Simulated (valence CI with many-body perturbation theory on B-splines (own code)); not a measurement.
# Ts112+ in three bases

Computed by relativistic CI+MBPT: three valence electrons over a frozen Dirac-Fock core [He], radial functions for each j: 9 s, 9 p, 8 d, 6 f, 3 g, 1 h, with the one-electron correlation potential Σ1 (screened to all orders), the two-electron term Σ2, the three-electron term Σ3, Breit, model QED; selected single and double excitations, second order for the rest, scaled by the run's own slope (own B-spline code, finite nucleus).

The last digits are not significant, and no measured levels were compared; by estimate large intervals hold to a few tenths of a per cent, small ones and those within an open d or f shell to about a per cent. The start configuration was taken from a lighter ion of the sequence.

The reference run has the lowest level (2s^2 2p1/2) J=1/2 and an ionisation energy of 60758.2 eV. Its largest variational space holds 8629 state functions.

Levels are named by their leading jj configuration (3d3/2^4 stands for four electrons in 3d with j = 3/2), which in mixed levels can hold well under half, so a name can repeat and another be missing. Letters in brackets count levels of one name in rising energy.

Changed runs:
A. basis 6 s, 6 p, 5 d, 3 f, 1 g
B. basis 5 s, 5 p, 4 d, 2 f

Excitation energies of the reference run in eV, and shifts in cm⁻¹:

| Level | Reference | A | B |
| --- | --- | --- | --- |
| (2s 2p1/2^2) J=1/2 | 427 | -555 | -1493 |
| (2s^2 2p3/2) J=3/2 | 14768 | +1196 | +1153 |
| (2s 2p1/2 2p3/2) J=3/2 [a] | 14976 | +778 | +48 |
| (2s 2p1/2 2p3/2) J=5/2 | 15004 | +2233 | +2105 |
| (2s 2p1/2 2p3/2) J=3/2 [b] | 15173 | +1673 | +1569 |
| (2s 2p1/2 2p3/2) J=1/2 | 15181 | +1759 | +1406 |
| (2p1/2^2 2p3/2) J=3/2 | 15600 | -54 | -1153 |
| (2s 2p3/2^2) J=5/2 | 29797 | +2133 | +1548 |
| (2s 2p3/2^2) J=1/2 | 30021 | +1782 | +1246 |
| (2s 2p3/2^2) J=3/2 | 30025 | +2128 | +1832 |
| (2p1/2 2p3/2^2) J=3/2 | 30250 | +1636 | +745 |
| (2p1/2 2p3/2^2) J=5/2 | 30256 | +2152 | +1716 |
| Ionisation energy (eV) | 60758.2 | +0.18 | +0.12 |

Run times: 3 timed runs behind this took 3.6 to 8.8 s of wall time each, on one thread of Arm Neoverse V2. The hosts were shared, so the times are rough.
